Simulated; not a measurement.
Reactions of `[F][Ge]([Cl])([Cl])[Cl]`.

Calculated with an electronic-structure code (gas phase, PBE0-D4/def2-TZVP geometries, no zero-point term in ΔE). CBS: MP2 limit from def2 TZ/QZ plus the TZ coupled-cluster correction, frozen cores. This one scheme is used for every species. def2 core potentials past Kr. For Ge, I outer-core shells are correlated without core-valence functions, which leaves a few kJ/mol of doubt a bond. Scalar relativity is left out up to krypton. Each species was taken in one conformer, which may not be the lowest.

Problem. Order these by ΔE at CCSD(T)/CBS, lowest first. (An estimate is asked.)
A. `[F][Ge]([Cl])([Cl])[Cl]` + `OC[SiH2]S` → `[SH][Ge]([Cl])([Cl])[Cl]` + `OC[SiH2]F`
B. `[F][Ge]([Cl])([Cl])[Cl]` + H₂O → `[OH][Ge]([F])([Cl])[Cl]` + HCl
C. `[F][Ge]([Cl])([Cl])[Cl]` + `[CH3][GeH]([F])[NH]C(C)(C)C` → `CC(C)(C)[NH][Ge]([F])([Cl])[Cl]` + `[CH3][GeH]([F])[Cl]`
D. `[F][Ge]([Cl])([Cl])[Cl]` + H₂S → `[SH][Ge]([Cl])([Cl])[Cl]` + H–F
E. `[F][Ge]([Cl])([Cl])[Cl]` + HI → `[F][Ge]([Cl])([Cl])[I]` + HCl
F. `[F][Ge]([Cl])([Cl])[Cl]` → Cl₂ + `[F][Ge][Cl]`

Solution. A (-0.68 eV), C (-0.27 eV), E (-0.14 eV), D (+0.03 eV), B (+0.28 eV), F (+3.54 eV).

Largest T1 diagnostic: 0.014, for `[F][Ge][Cl]`.

Wall times of runs on species here: PBE0-D4/def2-TZVP vibrational analysis (14 runs), 0.8 s to 2.2 min each. They ran on 2 to 4 threads of various AMD EPYC and Arm Neoverse processors (where recorded), plus one NVIDIA H100 GPU for one of the runs. Some shared hosts and GPUs; development build.
